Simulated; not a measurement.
# Energy profile

The step: CH₅AlO ([CH3][AlH][OH]) + AsH₃ → CH₆AlAsO ([CH3][Al]([OH])[AsH2]) + H₂; bonds formed: Al1–As6, H2–H5; bonds broken: Al1–H2, H5–As6 (atoms numbered as in the saddle structure below).

```tsv
atom	x (Å)	y (Å)	z (Å)
Al1	-0.4635	0.2049	0.2834
H2	-1.8148	-0.2183	-0.6892
C3	0.7877	1.3387	-0.6683
O4	-0.9202	0.2703	1.9210
H5	-1.2020	-1.1292	-0.5540
As6	0.1284	-2.3950	-0.0944
H7	0.4727	2.3857	-0.6509
H8	0.8786	1.0314	-1.7132
H9	1.7812	1.2846	-0.2144
H10	-1.6237	0.8085	2.2760
H11	0.7726	-1.7327	1.1280
H12	1.2030	-1.8488	-1.0243
```

Electronic energies by CCSD(T) at an estimated basis limit (MP2 extrapolated from triple and quadruple zeta, plus CCSD(T) − MP2 in triple zeta), on PBE0-D4/def2-TZVP structures; CH8AlAsO, singlet; no counterpoise correction. Program: an electronic-structure code. Basis: def2-TZVPP and def2-QZVPP. Cores are frozen in the correlated methods. Filled d shells of the heavier atoms are correlated. The def2 sets are not built for correlating such inner shells, so the correlated values are less sure here. Extrapolation: Hartree–Fock as exp(−7.88 √X), correlation as X^−2.97.

Question: Give the profile in kJ/mol, counted from the separated reactants. (To be estimated.)

Answer: By the calculation:
```csv
point,kJ/mol
"separated: CH5AlO (linked as [CH3][AlH][OH]; Al1, H2, C3, O4, H7, H8, H9, H10; singlet) + AsH3 (H5, As6, H11, H12; singlet)",0.0
start structure,-12.8
saddle,85.7
end structure,-49.4
"separated: CH6AlAsO (linked as [CH3][Al]([OH])[AsH2]; Al1, C3, O4, As6, H7, H8, H9, H10, H11, H12; singlet) + H2 (H2, H5; singlet)",-44.5
```

The T1 diagnostic stays at or below 0.013.

For scale, one of the runs: CCSD(T)/def2-TZVPP, 264 basis functions, launched by `dft run in.yaml --threads 8 --pin off --events-out ev --progress --plain --max-ram 19148MiB`. Hardware: 8 CPU threads of an Arm Neoverse V1, shared host. Wall time 2.4 min; peak host memory 6.4 GiB.
